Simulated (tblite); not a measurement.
Compound: C₄H₉Si₂ (doublet state).
Atom-mapped SMILES: `[CH2:1]=[CH:2]/[C:3]([SiH3:4])=[CH:5]/[SiH2:6]` (hydrogens: H7, H8 on C1; H9 on C2; H10, H11, H12 on Si4; H13 on C5; H14, H15 on Si6)

Geometry (GFN2-xTB, Å), atoms numbered from 1 in this order:
```xyz
15
C4H9Si2 angstrom
C     -0.6689   -0.5304    2.4499
C     -0.9879    0.0739    1.2983
C     -0.2063    0.0802    0.0953
Si     1.4291   -0.8414    0.0809
C     -0.7178    0.7731   -0.9907
Si    -0.0828    1.0356   -2.6567
H      0.2447   -1.0863    2.5703
H     -1.3178   -0.4820    3.3078
H     -1.9285    0.6171    1.2547
H      2.3373   -0.3271    1.1145
H      1.2249   -2.2799    0.3008
H      2.0908   -0.6741   -1.2183
H     -1.6822    1.2564   -0.8228
H     -0.8863    1.8484   -3.5590
H      1.1475    0.5444   -3.2468
```

Computed geometry: GFN2-xTB, gas phase. This method treats the open shell by occupation alone, without spin polarisation.

Masses are those of the commonest isotopes; rigid-rotor values at the optimised geometry. The values belong to one conformer with, in the numbering `[CH2:1]=[CH:2]/[C:3]([SiH3:4])=[CH:5]/[SiH2:6]`, C1–C2–C3–Si4 0°, C3–C5–Si6–H -179° and 1°.

Problem. What are A, B and C (cm⁻¹)?

Solution. Ia = 133.50, Ib = 379.61, Ic = 507.36 u·Å²; 505379 MHz·u·Å²/I gives 3786, 1331 and 996.1 MHz, that is A = 0.12627, B = 0.04441, C = 0.03323 cm⁻¹.

Problem. What kind of rotor is it?

Solution. An asymmetric top. Ray's parameter κ = (2B − A − C)/(A − C) = -0.760; −1 is the prolate and +1 the oblate limit.

Problem. What does the inertial defect say?

Solution. Not planar: Δ = Ic − Ia − Ib = -5.76 u·Å². For a rigid frame Δ = −2 Σ m c², so Σ m c² = 2.88 u·Å² lies off the ab plane, practically all of it from hydrogen. The atom farthest from that plane is 1.22 Å away.

Problem. List the rotational levels J(Ka,Kc) to J = 2 (cm⁻¹).

Solution. Above 0(0,0):
J = 1: 1(0,1) 0.0776, 1(1,1) 0.1595, 1(1,0) 0.1707
J = 2: 2(0,2) 0.2318, 2(1,2) 0.3036, 2(1,1) 0.3371, 2(2,1) 0.5827, 2(2,0) 0.5838
The levels of one J sum to (2J + 1)J(J + 1)(A + B + C)/3.

For this open shell read J as N, the rotation without spin; fine and hyperfine splittings come on top. Its GFN2-xTB frequencies are all real (lowest 47 cm⁻¹). Zero-point vibration and centrifugal distortion are left out.

Wall time of the runs with 15 atoms in the input: GFN2-xTB harmonic vibrations run, 0.51 s; GFN2-xTB geometry optimisation, 0.9 s. They ran on one thread of Arm Neoverse V1. Each time covers all that its run computed. The hosts were shared with other jobs, which can slow a run.
